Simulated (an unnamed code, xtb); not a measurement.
One start relaxed at several levels (xtb for GFN2-xTB, else the unnamed code in def2-TZVP; the unnamed code runs unrestricted): C5H5 (intended: SMILES [CH]1C=CC=C1), flat, all ring bonds of one length, slightly longer.

```xyz
10

C     -0.0674     0.9396    -0.8625
C     -1.1768     0.4986     0.0537
C     -0.6597    -0.6343     0.8983
C      0.7693    -0.8936     0.5041
C      1.1353     0.0792    -0.5840
H     -0.1260     1.7565    -1.6123
H     -2.1715     0.9219     0.0974
H     -1.2173    -1.1687     1.6559
H      1.4193    -1.6471     0.9287
H      2.0948     0.1478    -1.0793
```
Charge 0, spin multiplicity 2.

The start has about D5h symmetry, which a relaxation tends to keep; saddle points are then followed down their imaginary modes, and whether a run stops on one can hang on numerical noise. Bonds are judged by distance (1.2 times the sum of covalent radii, 1.32 for bridging hydrogen, 1.5 where pieces are held stiffly; atoms across a flat four-ring of two O, N, S or halogen bridges, and doubly bridged s-block atoms, are not joined).

The multiplicity alone is fixed; the levels may sit in different spatial states.

| level | first stationary point | lowering from it (kcal/mol) | final structure | point group | C–C bonds (Å) | C–H bonds (Å) | lowest mode (cm⁻¹) | rough cost (core-s, shared machine) |
|---|---|---|---|---|---|---|---|---|
| GFN2-xTB | saddle of order 2, 575i, 575i cm⁻¹ | 0.3 | same bonds | C2v | 1.365 to 1.459 | 1.073 to 1.075 | 283 | - |
| B3LYP (VWN5)-D3(BJ) | stationary point with one small in-plane imaginary mode, 59i cm⁻¹; not confirmed as a minimum | 0.0 (taken as the final structure) | same bonds | C2v | (withheld) | (withheld) | 59i | 300 |

Question: Estimate the withheld B3LYP (VWN5)-D3(BJ) entries.

Answer: 
- B3LYP (VWN5)-D3(BJ), C–C bonds (Å): 1.366 to 1.479
- B3LYP (VWN5)-D3(BJ), C–H bonds (Å): 1.078 to 1.081

GFN2-xTB: This xTB method has no spin polarisation; the multiplicity only sets the occupations.
B3LYP (VWN5)-D3(BJ): At the end point <S²> = 0.77.
